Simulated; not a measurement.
The numbers below are computed, except where a source is named.
Ac3+, configuration [Hg] 6p5 7s1 (not the ground configuration). Level of theory: Dirac Kohn-Sham, PBEsol, spin-unpolarised, spherical densities, point nucleus; open shells are shared between the two j in proportion to 2j + 1 (a radial shooting solver on a logarithmic mesh with Libxc functionals).

Spin-orbit splittings of the eigenvalues, e(l+1/2) - e(l-1/2), with zeta = 2 splitting/(2l+1) and mean radii in bohr:

shell  occ.  splitting (eV)  zeta (eV)  <r> j=l-1/2  <r> j=l+1/2
2p        6               ?          ?      0.04833      0.05815
3p        6           742.0      494.7       0.1455       0.1633
3d       10           153.0      61.22       0.1411       0.1463
4p        6           190.2      126.8       0.3366       0.3725
4d       10           35.24      14.10       0.3710       0.3820
4f       14           8.878      2.537       0.3761       0.3817
5p        6           42.81      28.54       0.7475       0.8276
5d       10           6.212      2.485       0.9429       0.9720
6p        5           7.421      4.947        1.750        1.948

Estimate the 2p splitting.

Answer. 3250 eV (zeta = 2167 eV).

Time and hardware: the calculation behind this took 0.21 s (wall time) on one thread (processor not recorded).
